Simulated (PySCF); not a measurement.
Zero-point energy (kcal/mol) of eight silicon and germanium compounds: PBE-D3(BJ) beside B3LYP-D3(BJ), computed with PySCF for isolated molecules in the bases named; differences from unrounded values. The eight are the first of their class met in an unordered collection, after screening for sound electronic states; none was chosen by its value. Each level has its own optimised geometry.

```json
[
 {"molecule": "GeH7NSSi, SMILES N[SiH2][S][GeH3]", "basis": "def2-SVP", "B3LYP-D3(BJ)": "43.21", "PBE-D3(BJ)": "42.10", "difference": "-1.11"},
 {"molecule": "CH7ClO2Si2, SMILES [SiH2](CO)O[SiH2]Cl", "basis": "def2-SVP", "B3LYP-D3(BJ)": "52.66", "PBE-D3(BJ)": "51.05", "difference": "-1.61"},
 {"molecule": "C3H8OSi2, SMILES O[Si@@H]1CC=C[SiH2]1", "basis": "def2-SVP", "B3LYP-D3(BJ)": "62.76", "PBE-D3(BJ)": "60.94", "difference": "-1.82"},
 {"molecule": "CH₆BClSi, SMILES CB([SiH3])Cl", "basis": "def2-SVP", "B3LYP-D3(BJ)": "41.12", "PBE-D3(BJ)": "39.97", "difference": "-1.15"},
 {"molecule": "C3H4O2Si, SMILES O=C1CC(=O)[SiH2]1", "basis": "def2-SVP", "B3LYP-D3(BJ)": "37.50", "PBE-D3(BJ)": "___", "difference": "___"},
 {"molecule": "C2H13NSi3, SMILES C[Si@H](C[SiH3])[SiH2]N", "basis": "def2-SVP", "B3LYP-D3(BJ)": "88.34", "PBE-D3(BJ)": "___", "difference": "___"},
 {"molecule": "C4H7NSi, SMILES C#CC(=C)[SiH2]N", "basis": "def2-SVP", "B3LYP-D3(BJ)": "59.44", "PBE-D3(BJ)": "57.74", "difference": "-1.70"},
 {"molecule": "1,3-oxasiletane-2,4-dione (C2H2O3Si), SMILES O=C1OC(=O)[SiH2]1", "basis": "def2-SVP", "B3LYP-D3(BJ)": "24.17", "PBE-D3(BJ)": "___", "difference": "___"}
]
```

Question: Some entries are withheld; supply them. (The exact figures need the calculation; the answer reports its results.)

Answer: 
- 1,3-oxasiletane-2,4-dione (C2H2O3Si), SMILES O=C1OC(=O)[SiH2]1, PBE-D3(BJ): 23.20
- 1,3-oxasiletane-2,4-dione (C2H2O3Si), SMILES O=C1OC(=O)[SiH2]1, difference: -0.97
- C3H4O2Si, SMILES O=C1CC(=O)[SiH2]1, PBE-D3(BJ): 36.07
- C3H4O2Si, SMILES O=C1CC(=O)[SiH2]1, difference: -1.44
- C2H13NSi3, SMILES C[Si@H](C[SiH3])[SiH2]N, PBE-D3(BJ): 85.92
- C2H13NSi3, SMILES C[Si@H](C[SiH3])[SiH2]N, difference: -2.42

PBE-D3(BJ) lies below B3LYP-D3(BJ) in 8 and above it in 0 of the eight; the mean signed difference is -1.53 and the largest -2.42 kcal/mol.
